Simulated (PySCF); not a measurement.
# Where the electron goes

Species: C6H9NO.
Structure used (GFN2-xTB), in Å, numbered top down from 1:
```xyz
17
C6H9NO angstrom
C      2.7844   -0.3011    0.1045
C      1.3054   -0.2513    0.0815
C      0.3699    0.0069   -0.8328
C     -0.7800   -0.2697    0.1048
N     -1.6810    0.8228    0.3636
C     -3.0186    0.6791    0.3817
O     -3.6157   -0.3509    0.1967
C      0.3121   -0.5342    1.1845
H      3.1198   -1.3082    0.3522
H      3.1725    0.3724    0.8689
H      3.1952   -0.0189   -0.8618
H      0.3850    0.2933   -1.8677
H     -1.3966   -1.1374   -0.1387
H     -1.2670    1.7290    0.5150
H     -3.5314    1.6376    0.5923
H      0.3116    0.1854    2.0018
H      0.3273   -1.5428    1.5933
```

Computed, not measured: TDDFT PBE0/def2-SVPD, vertical, gas phase, core orbitals frozen in the response in PySCF.

Kohn–Sham orbitals with the atoms that hold most of them (Löwdin shares over 4%, at most four atoms; ? is withheld):

```tsv
orbital	ε (eV)	atoms
HOMO-3	-9.29	C8 22%, C2 20%, C4 13%, C1 11%
HOMO-2	-7.81	O7 25%, C3 20%, C2 14%, N5 10%
HOMO-1	-7.44	O7 47%, N5 22%, C6 11%, C4 4%
HOMO	-7.09	?
LUMO	0.09	?
LUMO+1	0.52	C1 14%, C6 12%, C8 9%, H14 8%
LUMO+2	0.76	C6 31%, O7 20%, N5 13%, H15 7%
```

Problem. Which atoms hold the LUMO, and with what shares?

Solution. C2 (bonded to 3 C) 28%; C3 (bonded to 2 C and H) 26%; H12 (bonded to C) 7%; C1 (bonded to C and 3 H) 6%. By element: carbon 59% or more, hydrogen 7% or more.

Problem. Which atoms hold the HOMO, and with what shares?

Solution. O7 (bonded to C) 22%; C3 (bonded to 2 C and H) 19%; C2 (bonded to 3 C) 16%; N5 (bonded to 2 C and H) 14%. By element: carbon 35% or more, oxygen 22%, nitrogen 14%.

Problem. How does S1 compare with the orbital gap of 7.18 eV?

Solution. S1 is at 5.76 eV (f = 0.0057), 1.42 eV below the gap, made of HOMO-1→LUMO+2 (32%), HOMO→LUMO+2 (22%), HOMO-2→LUMO+2 (10%). Its leading pair isn't HOMO and LUMO; the energies of that pair differ by 8.20 eV. Without the coupling terms of the response equations the lowest excitation would equal the gap.

Next come S2 at 6.19 eV (f 0.051), HOMO→LUMO (57%), HOMO-1→LUMO (32%); S3 at 6.49 eV (f 0.0030), HOMO→LUMO+1 (59%), HOMO-1→LUMO (28%); S4 at 6.70 eV (f 0.043), HOMO-1→LUMO (26%), HOMO→LUMO+2 (23%), HOMO→LUMO (16%); S5 at 6.85 eV (f 0.025), HOMO→LUMO+3 (55%), HOMO-2→LUMO+1 (14%), HOMO-1→LUMO+1 (12%).

Löwdin shares depend on the basis, the more so with diffuse functions.

One conformer stands for the species.

The TDDFT PBE0/def2-SVPD run behind this (17 atoms in its input) took 42 s on one thread of Intel Xeon Platinum 8488C, with a peak memory of 0.96 GiB. The host was shared with other jobs, which can slow a run.
